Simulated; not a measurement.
Consider the ligand exchange at the Si–C bond: `BC[SiH2][SiH3]` + `BN[SiH2]Cl` → `BN([SiH2][SiH3])[SiH2]Cl` + `BC`.

Computed with an electronic-structure code on PBE0-D4/def2-TZVP structures; ΔE is electronic, products minus reactants. CBS: MP2 limit from def2 TZ/QZ plus the TZ coupled-cluster correction, frozen cores. This one scheme is used for every species. Functionals use def2-TZVPP. B3LYP here is the variant with VWN-RPA as its local correlation; programs differ in this. One conformer a species, not always the lowest.

```tsv
level	ΔE (kJ/mol)	difference from CCSD(T)/CBS
PBE-D4	-16.6	9.8
PBE0-D4	-19.9	6.5
B3LYP-D4	-28.9	-2.5
ωB97X-V	-25.6	0.8
ωB97M-V	-24.5	1.9
B2PLYP	-23.6	2.8
r2SCAN	-18.6	7.8
PBE0	-14.1	12.3
B3LYP	-19.0	7.4
HF/def2-TZVPP	-31.3	-4.9
MP2/def2-TZVPP	-27.9	-1.5
SCS-MP2/def2-TZVPP	-29.4	-3.0
CCSD/def2-TZVPP	-26.6	-0.2
CCSD(T)/def2-TZVPP	-26.0	0.4
HF/CBS(def2)	-32.1	-5.7
CCSD/CBS(def2)	-26.9	-0.5
CCSD(T)/CBS	-26.4	0
```

Largest T1 diagnostic among the species: 0.012.

From PBE to PBE0 (25 % exact exchange), in def2-TZVPP and without D4, ΔE moves by −3.6 kJ/mol. In def2-TZVPP, CCSD(T) changes the Hartree–Fock value by +5.2 kJ/mol (the triples alone add +0.6 kJ/mol) and MP2 changes it by +3.4 kJ/mol.

CCSD(T)/CBS has its own doubt, a few kJ/mol and more with outer-core shells, so smaller differences from it don't rank the levels.

Wall times of runs on species here (7 to 15 atoms): PBE-D4/def2-TZVPP single point (4 runs), 1.5 to 4.9 s each on 2 to 4 threads, plus one NVIDIA H100 GPU for one of the runs; PBE0-D4/def2-TZVP vibrational analysis (3 runs), 38 s to 2.3 min each on 2 to 4 threads. They ran on AMD EPYC 7R13 or Arm Neoverse V2 (where recorded). Some hosts and some GPUs were shared, so the times are rough. The program was a development build.
